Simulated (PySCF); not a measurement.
Structure from NMR data

The spectra below were simulated for a compound C3H6Cl2OSi.

1H NMR (600 MHz, computed): δ 6.47 (m, 1H), 6.14 (m, 1H), 6.11 (m, 1H), 3.93 (s, 3H).

13C{1H} NMR (computed): δ 142.7 (CH2), 142.7 (CH), 53.7 (CH3).

All values are calculated (PySCF): coordinates at the GFN2-xTB level, PBE0/pcSseg-1 with gauge-including orbitals. In vacuum, one conformer, averaged over atoms made equivalent by symmetry, fast rotation or ring inversion, non-relativistic.

References, each an isolated molecule treated in the same way: 1H and 13C vs TMS.

Choose the structure that fits.
A. C=C[Si](Cl)(Cl)OC
B. CC(Cl)(Cl)[SiH2]C=O
C. C=COC[SiH](Cl)Cl
D. C=C(C)O[SiH](Cl)Cl

Results:

A. 

The formula gives 1 degree of unsaturation (no ring in the answer). 3 carbon signals for 3 carbons: no two carbons are equivalent. Carbon types of the structure: 1 × CH, 1 × CH2, 1 × CH3, which accounts for all hydrogens. δC 142.7: terminal =CH2 carbon; an sp2 carbon of a C=C bond. δC 142.7: alkene CH; the olefinic region. δC 53.7: methyl carbon bonded to O; pulled downfield by the heteroatom. δH 6.47, 6.14: hydrogen on a terminal =CH2 carbon; a vinylic proton, deshielded by the sp2 carbon and the C=C anisotropy. δH 6.11: hydrogen on an alkene CH; a vinylic proton, deshielded by the sp2 carbon and the C=C anisotropy.

The others: C=COC[SiH](Cl)Cl would give 5 signals for carbon-bound and other non-exchanging H, not 4; CC(Cl)(Cl)[SiH2]C=O would give 3 signals for carbon-bound and other non-exchanging H, not 4; C=C(C)O[SiH](Cl)Cl has carbons computed at 163.1, 96.7, 24.8, with a different DEPT pattern.

Shifts are as computed. Against solution values, carbons near 30 ppm lie about +3 ppm off and those near 130 ppm about +5 ppm. Of 1211 compounds with measured shifts, 218 miss one by over three times the rms of a fit or turn the order of signals round; such compounds aren't used in these exercises. No couplings were computed; multiplicities are counted from neighbouring protons, with m where these are inequivalent, close in shift, in a saturated or five-membered ring or joined by F or P, and br s for small geminal =CH2 splittings.

Time and hardware: 4 timed runs behind this (PBE0/pcSseg-1 NMR shielding; inputs of 13 atoms) needed 23 to 42 s of wall time each, on one thread of Arm Neoverse N1 or Arm Neoverse V1. The hosts were shared, so the times are rough.
